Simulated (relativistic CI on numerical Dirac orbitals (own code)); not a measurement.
## Hyperfine structure of Th76+, mass number 229

Method of calculation: Dirac-Coulomb-Breit CI, orbitals from a KLI potential per configuration, model QED (radiative potential, 1s self-energy scaled to tabulated hydrogen-like ionisation energies), unscaled Slater integrals (own radial code, finite nucleus).

CI space (outside the closed core [Ne]): 3s2.3p2, 3s2.3p.3d, 3s.3p3, 3s2.3d2, 3p4, 3s.3p2.3d, 3p2.3d2, 3s.3p.3d2, 3p3.3d, 3s2.3d.4s, 3s2.3d.4p, 3s2.3p.4s, 3s.3p.3d.4s, 3p3.4s, 3s2.3p.4p, 3s.3p.3d.4p. Levels of other configurations are missing.

Nuclear spin I = 5/2, μ = 0.46 μN, Q = 3.11 b (tables of Stone and Pyykkö). The electronic factors are computed for point nuclear moments, without core polarisation or the Bohr-Weisskopf and QED corrections.

```json
{"Level": "3s2.3p2 3P_1", "E (eV)": "921.16", "A (GHz)": "-165.1", "B (GHz)": "1440"}
{"Level": "3s2.3p2 1D_2", "E (eV)": "932.61", "A (GHz)": "326.3", "B (GHz)": "2760"}
{"Level": "3s2.3p.3d 3F°_2", "E (eV)": "1202.91", "A (GHz)": "304.9", "B (GHz)": "612"}
{"Level": "3s2.3p2 3P_2", "E (eV)": "1863.83", "A (GHz)": "82.36", "B (GHz)": "118"}
```

Levels with J = 0, under 50 % of one LS term, or S terms without an open s electron are left out. Small factors come from cancelling terms and can be off by tens of per cent or more.

At this charge energies of transitions that change n are usually good to better than 1 %, and those within a shell (Δn = 0) to a few per cent.

Question: Give the hyperfine levels of 3s2.3p2 3P_1 relative to its centre of gravity.

Answer: With K = F(F + 1) − I(I + 1) − J(J + 1), E = AK/2 + B[¾K(K + 1) − I(I + 1)J(J + 1)]/[2I(2I − 1)J(2J − 1)]: F = 3/2: 1587, F = 5/2: -988.8, F = 7/2: -52.14 GHz.

LS names give the leading component of a level, which can be under half, so a name can repeat, a term be missing and a line seem to break the LS rules.

The calculation behind this took 0.47 s of wall time on one thread (processor not recorded).
